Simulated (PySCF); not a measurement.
PySCF input (PW6B95/def2-TZVPD):

```python
from pyscf import gto, scf, dft

mol = gto.M(
    atom='''
    Si   -0.00000000   -0.00000000   -1.16885582
    S     0.00000000    0.00000000    1.02274885
    ''',
    basis='def2-tzvpd',
    charge=0,
    spin=2,
    symmetry='C2v',
    verbose=4,
)

mf = dft.UKS(mol, xc='pw6b95').density_fit(auxbasis='def2-universal-jkfit')
mf.grids.level = 3
mf.conv_tol = 1e-9
mf.max_cycle = 100
mf.max_memory = 1500
mf.kernel()
if not mf.converged:
    mf = mf.newton()
    mf.kernel(mf.make_rdm1())
mf.analyze()
```

Output:

```
PySCF version 2.14.0

[INPUT] verbose = 4
[INPUT] num. atoms = 2
[INPUT] num. electrons = 30
[INPUT] charge = 0
[INPUT] spin (= nelec alpha-beta = 2S) = 2
[INPUT] symmetry C2v subgroup None
[INPUT] Mole.unit = angstrom
[INPUT] Symbol           X                Y                Z      unit          X                Y                Z       unit  Magmom
[INPUT]  1 Si     0.000000000000   0.000000000000  -1.168855820000 AA    0.000000000000   0.000000000000  -2.208817378904 Bohr   0.0
[INPUT]  2 S      0.000000000000   0.000000000000   1.022748850000 AA    0.000000000000   0.000000000000   1.932715220714 Bohr   0.0

nuclear repulsion = 54.0862578313816
point group symmetry = Coov, use subgroup C2v
symmetry origin: [0.00000000e+00 0.00000000e+00 7.55890426e-09]
symmetry axis x: [1. 0. 0.]
symmetry axis y: [0. 1. 0.]
symmetry axis z: [0. 0. 1.]
num. orbitals of irrep A1 = 39
num. orbitals of irrep A2 = 8
num. orbitals of irrep B1 = 21
num. orbitals of irrep B2 = 21
number of shells = 31
number of NR pGTOs = 141
number of NR cGTOs = 89
basis = def2-tzvpd
ecp = {}

******** <class 'pyscf.df.df_jk.DFSymAdaptedUKS'> ********
method = DFSymAdaptedUKS
initial guess = minao
damping factor = 0
level_shift factor = 0
DIIS = <class 'pyscf.scf.diis.CDIIS'>
diis_start_cycle = 1
diis_space = 8
diis_damp = 0
SCF conv_tol = 1e-09
SCF conv_tol_grad = None
SCF max_cycles = 100
direct_scf = False
number electrons alpha = 16  beta = 14
XC library pyscf.dft.libxc version 7.1.2
    S. Lehtola, C. Steigemann, M. J. T. Oliveira, and M. A. L. Marques,  SoftwareX 7, 1–5 (2018)
XC functionals = pw6b95
    Y. Zhao and D. G. Truhlar,  J. Phys. Chem. A 109, 5656 (2005)
radial grids:
    Treutler-Ahlrichs [JCP 102, 346 (1995); DOI:10.1063/1.469408] (M4) radial grids

becke partition: Becke, JCP 88, 2547 (1988); DOI:10.1063/1.454033
pruning grids: <function nwchem_prune>
grids dens level: 3
symmetrized grids: C2v
atomic radii adjust function: <function treutler_atomic_radii_adjust>
small_rho_cutoff = 0
Freeze 0 electrons in irreps []
    30 free electrons in irreps A1 A2 B1 B2
Set gradient conv threshold to 3.16228e-05
tot grids = 38064
[...]
WARN: beta-A1 LUMO -0.212383466149301 < system HOMO -0.19764475432652

Extra cycle  E= -688.166915193457  delta_E= -2.55e-11  |g|= 3.2e-06  |ddm|= 9.62e-06
converged SCF energy = -688.166915193457  <S^2> = 2.0100203  2S+1 = 3.0066728
**** SCF Summaries ****
Total Energy =                        -688.166915193457385
Nuclear Repulsion Energy =              54.086257831381609
One-electron Energy =                -1058.607235023256408
Two-electron Energy =                  316.354061998417421
Two-electron Coulomb Energy =          363.439927185621514
DFT Exchange-Correlation Energy =      -47.085865187204099
HOMO-LUMO gap [eV] =                    -0.401060776847246
Wave-function symmetry = B1
alpha occupancy for each irrep:     A1   A2   B1   B2
                                     9    0    4    3
beta  occupancy for each irrep:     A1   A2   B1   B2
                                     8    0    3    3
**** MO energy ****
alpha MO #1 (A1 #1), energy= -89.2531737645123 occ= 1
alpha MO #2 (A1 #2), energy= -66.5209272866126 occ= 1
alpha MO #3 (A1 #3), energy= -8.05293736670543 occ= 1
alpha MO #4 (A1 #4), energy= -5.99476421411332 occ= 1
alpha MO #5 (B2 #1), energy= -5.98301481424449 occ= 1
alpha MO #6 (B1 #1), energy= -5.98178667663683 occ= 1
alpha MO #7 (A1 #5), energy= -5.43861872865255 occ= 1
alpha MO #8 (B2 #2), energy= -3.77334759922967 occ= 1
alpha MO #9 (A1 #6), energy= -3.77305022887426 occ= 1
alpha MO #10 (B1 #2), energy= -3.77133343210678 occ= 1
alpha MO #11 (A1 #7), energy= -0.727461810908032 occ= 1
alpha MO #12 (A1 #8), energy= -0.498856602299 occ= 1
alpha MO #13 (A1 #9), energy= -0.343109145875879 occ= 1
alpha MO #14 (B1 #3), energy= -0.305270152566907 occ= 1
alpha MO #15 (B2 #3), energy= -0.297228177091782 occ= 1
alpha MO #16 (B1 #4), energy= -0.19764475432652 occ= 1
alpha MO #17 (B2 #4), energy= -0.122569636202371 occ= 0
alpha MO #18 (A1 #10), energy= -0.0226658732041898 occ= 0
alpha MO #19 (A1 #11), energy= 0.0138739002477237 occ= 0
alpha MO #20 (B2 #5), energy= 0.0444873083134496 occ= 0
alpha MO #21 (A1 #12), energy= 0.0450284227562499 occ= 0
alpha MO #22 (B1 #5), energy= 0.0458658590041825 occ= 0
alpha MO #23 (A2 #1), energy= 0.0746107728269633 occ= 0
alpha MO #24 (A1 #13), energy= 0.0748924447068 occ= 0
alpha MO #25 (A1 #14), energy= 0.0857482998587966 occ= 0
alpha MO #26 (B1 #6), energy= 0.0990767325880189 occ= 0
alpha MO #27 (B2 #6), energy= 0.0999253941284124 occ= 0
alpha MO #28 (A1 #15), energy= 0.15955968260949 occ= 0
alpha MO #29 (B1 #7), energy= 0.176552971389356 occ= 0
alpha MO #30 (B2 #7), energy= 0.178216171441342 occ= 0
alpha MO #31 (A1 #16), energy= 0.187281930989859 occ= 0
alpha MO #32 (A2 #2), energy= 0.187309416594 occ= 0
alpha MO #33 (A1 #17), energy= 0.191280500335815 occ= 0
alpha MO #34 (B2 #8), energy= 0.251614896926359 occ= 0
alpha MO #35 (B1 #8), energy= 0.253017240943716 occ= 0
alpha MO #36 (A2 #3), energy= 0.291037749877803 occ= 0
alpha MO #37 (A1 #18), energy= 0.291813070007869 occ= 0
alpha MO #38 (A1 #19), energy= 0.317030004482259 occ= 0
alpha MO #39 (B1 #9), energy= 0.333069416561434 occ= 0
alpha MO #40 (B2 #9), energy= 0.333255841265489 occ= 0
alpha MO #41 (A1 #20), energy= 0.348316669177706 occ= 0
alpha MO #42 (A1 #21), energy= 0.437492703052147 occ= 0
alpha MO #43 (B2 #10), energy= 0.475214718268692 occ= 0
alpha MO #44 (B1 #10), energy= 0.477943523638656 occ= 0
alpha MO #45 (A2 #4), energy= 0.518175389281342 occ= 0
alpha MO #46 (A1 #22), energy= 0.518214623204848 occ= 0
alpha MO #47 (B2 #11), energy= 0.536625906126201 occ= 0
alpha MO #48 (B1 #11), energy= 0.537616403995163 occ= 0
alpha MO #49 (A1 #23), energy= 0.548490439195088 occ= 0
alpha MO #50 (A1 #24), energy= 0.612529391470773 occ= 0
alpha MO #51 (A1 #25), energy= 0.935176681179922 occ= 0
alpha MO #52 (B2 #12), energy= 0.960073081252195 occ= 0
alpha MO #53 (B1 #12), energy= 0.960213010507625 occ= 0
alpha MO #54 (A2 #5), energy= 0.961446731415119 occ= 0
alpha MO #55 (A1 #26), energy= 0.962105786137709 occ= 0
alpha MO #56 (B2 #13), energy= 0.997376784771663 occ= 0
alpha MO #57 (B1 #13), energy= 1.00027747958875 occ= 0
alpha MO #58 (A2 #6), energy= 1.01391916483283 occ= 0
alpha MO #59 (A1 #27), energy= 1.0150854587029 occ= 0
alpha MO #60 (A1 #28), energy= 1.03817977486687 occ= 0
alpha MO #61 (B2 #14), energy= 1.14111146402935 occ= 0
alpha MO #62 (B1 #14), energy= 1.14269974738558 occ= 0
alpha MO #63 (A1 #29), energy= 1.19701604563042 occ= 0
alpha MO #64 (B2 #15), energy= 1.24820869348286 occ= 0
alpha MO #65 (B1 #15), energy= 1.24882774286467 occ= 0
alpha MO #66 (A1 #30), energy= 1.58412364046459 occ= 0
alpha MO #67 (B2 #16), energy= 1.61691276797878 occ= 0
alpha MO #68 (A2 #7), energy= 1.61832903138543 occ= 0
alpha MO #69 (A1 #31), energy= 1.61840295610379 occ= 0
alpha MO #70 (B1 #16), energy= 1.61983493530808 occ= 0
alpha MO #71 (B2 #17), energy= 1.6670512781375 occ= 0
alpha MO #72 (B1 #17), energy= 1.66705864720342 occ= 0
alpha MO #73 (A2 #8), energy= 1.71932889904256 occ= 0
alpha MO #74 (A1 #32), energy= 1.71935950530575 occ= 0
alpha MO #75 (A1 #33), energy= 1.73362908589473 occ= 0
alpha MO #76 (B2 #18), energy= 1.90023728347426 occ= 0
alpha MO #77 (B1 #18), energy= 1.90344509315695 occ= 0
alpha MO #78 (A1 #34), energy= 1.95382958063663 occ= 0
alpha MO #79 (B2 #19), energy= 2.06432084844574 occ= 0
alpha MO #80 (B1 #19), energy= 2.06847421340023 occ= 0
alpha MO #81 (A1 #35), energy= 2.38623438833692 occ= 0
alpha MO #82 (B2 #20), energy= 5.98953522674907 occ= 0
alpha MO #83 (B1 #20), energy= 5.99015781633562 occ= 0
alpha MO #84 (A1 #36), energy= 6.22468380076113 occ= 0
alpha MO #85 (B2 #21), energy= 8.91421673475705 occ= 0
alpha MO #86 (B1 #21), energy= 8.91684097134032 occ= 0
alpha MO #87 (A1 #37), energy= 8.96433114066295 occ= 0
alpha MO #88 (A1 #38), energy= 9.82368318827068 occ= 0
alpha MO #89 (A1 #39), energy= 18.5423239620407 occ= 0
beta  MO #1 (A1 #1), energy= -89.248883710925 occ= 1
beta  MO #2 (A1 #2), energy= -66.5149783453654 occ= 1
beta  MO #3 (A1 #3), energy= -8.04939125381672 occ= 1
beta  MO #4 (A1 #4), energy= -5.9831184416498 occ= 1
beta  MO #5 (B2 #1), energy= -5.98125817702815 occ= 1
beta  MO #6 (B1 #1), energy= -5.97657747286397 occ= 1
beta  MO #7 (A1 #5), energy= -5.4323772192868 occ= 1
beta  MO #8 (B2 #2), energy= -3.76936022362082 occ= 1
beta  MO #9 (A1 #6), energy= -3.76421881229765 occ= 1
beta  MO #10 (B1 #2), energy= -3.75754149302013 occ= 1
beta  MO #11 (A1 #7), energy= -0.692332905402186 occ= 1
beta  MO #12 (A1 #8), energy= -0.433956306740324 occ= 1
beta  MO #13 (B2 #3), energy= -0.288092796869192 occ= 1
[...]
```

This is an excited triplet: the ground state of SiS is a singlet. The SCF settled on the σ→π* configuration (one component of ³Π, B1 in C2v), which need not be the lowest triplet at this bond length; the π→π* triplets were not tried in this run.
